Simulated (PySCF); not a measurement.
**Dipole moment and polarisability across levels of theory**

Compound: benzylamine, C7H9N.
SMILES: `NCc1ccccc1`

PySCF, dipoles from the SCF density, polarisabilities from static response with core orbitals frozen. Geometry: PBE0-D3(BJ)/def2-SVP, one conformer, isolated molecule.

The anisotropy is √(½[(α1 − α2)² + (α2 − α3)² + (α3 − α1)²]).

```json
{"level": "LDA/def2-SVPD", "μ (D)": "1.196", "α (Å³)": "13.91", "anisotropy (Å³)": "7.17"}
{"level": "PBE/def2-SVPD", "μ (D)": "1.148", "α (Å³)": "13.77", "anisotropy (Å³)": "7.16"}
{"level": "B3LYP/def2-SVPD", "μ (D)": "1.244", "α (Å³)": "13.45", "anisotropy (Å³)": "6.78"}
{"level": "PBE0/def2-SVPD", "μ (D)": "1.227", "α (Å³)": "13.30", "anisotropy (Å³)": "6.69"}
{"level": "BHandHLYP/def2-SVPD", "μ (D)": "1.307", "α (Å³)": "13.05", "anisotropy (Å³)": "6.41"}
{"level": "CAM-B3LYP/def2-SVPD", "μ (D)": "1.310", "α (Å³)": "13.22", "anisotropy (Å³)": "6.54"}
{"level": "wB97X-D/def2-SVPD", "μ (D)": "1.284", "α (Å³)": "13.25", "anisotropy (Å³)": "6.47"}
{"level": "LC-wPBE/def2-SVPD", "μ (D)": "1.323", "α (Å³)": "12.87", "anisotropy (Å³)": "6.30"}
{"level": "HF/def2-SVPD", "μ (D)": "1.349", "α (Å³)": "12.74", "anisotropy (Å³)": "5.99"}
{"level": "PBE0/6-31G*", "μ (D)": "1.385", "α (Å³)": "10.96", "anisotropy (Å³)": "7.76"}
{"level": "PBE0/def2-SVP", "μ (D)": "1.187", "α (Å³)": "11.53", "anisotropy (Å³)": "7.11"}
{"level": "PBE0/6-31+G*", "μ (D)": "1.440", "α (Å³)": "12.97", "anisotropy (Å³)": "6.83"}
{"level": "PBE0/aug-cc-pVDZ", "μ (D)": "1.202", "α (Å³)": "13.76", "anisotropy (Å³)": "6.83"}
```

The dipole runs from 1.15 D (PBE/def2-SVPD) to 1.44 D (PBE0/6-31+G*). No reference polarisability is at hand; against PBE0 in the largest diffuse basis at hand (aug-cc-pVDZ) the other PBE0 rows deviate by 6-31G* -20%, def2-SVP -16%, 6-31+G* -6%, def2-SVPD -3%. In one basis (def2-SVPD) the functionals order the polarisability from HF (lowest) to LDA (highest), a spread of 9%. With PBE0 the polarisability is 11.24 Å³ without diffuse functions (mean of 6-31G* and def2-SVP) and 13.34 Å³ with them (mean of 6-31+G*, def2-SVPD and aug-cc-pVDZ).

Time and hardware: 13 timed runs behind this (inputs of 17 atoms) took 19 s to 4.7 min of wall time each (median 3.4 min), on one thread of Arm Neoverse V2 (where recorded). For example: TDDFT PBE0/6-31G*, 19 s; TDDFT PBE0/6-31+G*, 25 s; TDDFT wB97X-D/def2-SVPD, 2.5 min; TDDFT BHandHLYP/def2-SVPD, 3.8 min; TDDFT PBE/def2-SVPD, 4.5 min; TDDFT CAM-B3LYP/def2-SVPD, 4.7 min. This isn't a like-for-like benchmark. Some hosts were shared with other jobs, which can slow a run.
